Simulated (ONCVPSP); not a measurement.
What one change does to a pseudopotential (protactinium (Pa), ONCV)

ONCVPSP 4.0.1 input, shortened (lines: element, Z, core and valence counts, functional; n l f; lmax; l rc ep ncon nbas qcut; lloc lpopt rc5 dvloc0; l nproj debl; icmod fcfact rcfact), PBE, scalar-relativistic:

```
  Pa 91.00   13    5        4      upf
    1    0    2.00
    2    0    2.00
    2    1    6.00
    3    0    2.00
    3    1    6.00
    3    2   10.00
    4    0    2.00
    4    1    6.00
    4    2   10.00
    4    3   14.00
    5    0    2.00
    5    1    6.00
    5    2   10.00
    5    3    2.00
    6    0    2.00
    6    1    6.00
    6    2    1.00
    7    0    2.00
    3
    0    2.70    0.00    4    8    3.90
    1    3.00    0.00    3    7    5.70
    2    4.00    0.00    3    8    3.70
    3    1.40    0.00    4    7    8.90
    4    3    1.00   -1.00
    0    2    3.30
    1    1    2.80
    2    1    2.80
    3    1    3.40
    0    0.00    0.00
```

Change: s: qcut 2.5; p: qcut 3.6; d: qcut 2.4; f: qcut 5.7.

Cutoffs: the cutoffs (Ha) at which the residual kinetic energy of the hardest occupied pseudo-wave falls to 1 and 0.1 mHa per electron; they do not see the model core or the augmentation charge, which bear on the density cutoff. Errors are all-electron minus pseudo energies relative to the spin-unpolarised reference configuration.

Question: How do hardness, ghosts and transferability respond?

Answer: The potential gets harder (50 Ha and 98 Ha → 104 Ha and 137 Ha); the bound ghosts move from d, p, s to d, f, p, s; of the 3 tests that both files solve, the error grows in 2 and shrinks in 0 by more than 15 % and 0.3 meV (median size 4.4 → 8.8 meV); the range in which the f phases agree narrows (upper end 4.9 → 3.9).

```tsv
quantity	base	changed
cutoff, loose	50 Ha	104 Ha
cutoff, tight	98 Ha	137 Ha
loose cutoff by channel	s 5.4 Ha, p 7.6 Ha, d 4.0 Ha, f 50 Ha	s 3.7 Ha, p 4.6 Ha, d 3.1 Ha, f 104 Ha
bound ghosts	s, p, d	s, p, d, f
GHOST(+) flags under 300 eV	none	d at 111.8 eV
tests with a reliable result	3 of 4	3 of 4
error for 5f2 6s2 6p6 6d1 7s1, meV [ΔE 6.59 eV]	-4.4	-8.8
error for 5f2 6s2 6p6 6d1 7s0, meV [ΔE 18.41 eV]	-14	-46
error for 5f2 6s2 6p6 6d1.5 7s1.5, meV [ΔE 0.91 eV]	-2.7	+2.7
s: phases at 2.74 bohr within 0.05 rad from the reference energy up to (Ha; the scan ends near 5)	2.2	1.8
p: phases at 3.05 bohr within 0.05 rad from the reference energy up to (Ha; the scan ends near 5)	0.1	0.0
d: phases at 4.06 bohr within 0.05 rad from the reference energy up to (Ha; the scan ends near 5)	0.5	0.3
f: phases at 1.42 bohr within 0.05 rad from the reference energy up to (Ha; the scan ends near 5)	4.9	3.9
```

 A true bound ghost makes a file unfit for plane-wave use even where its test errors are small: the radial tests pick states by their node count and pass the ghost by.

Timing: of two timed runs behind this, the shorter needed 4.8 s of wall time and the longer 4.9 s, on one thread (processor not recorded).
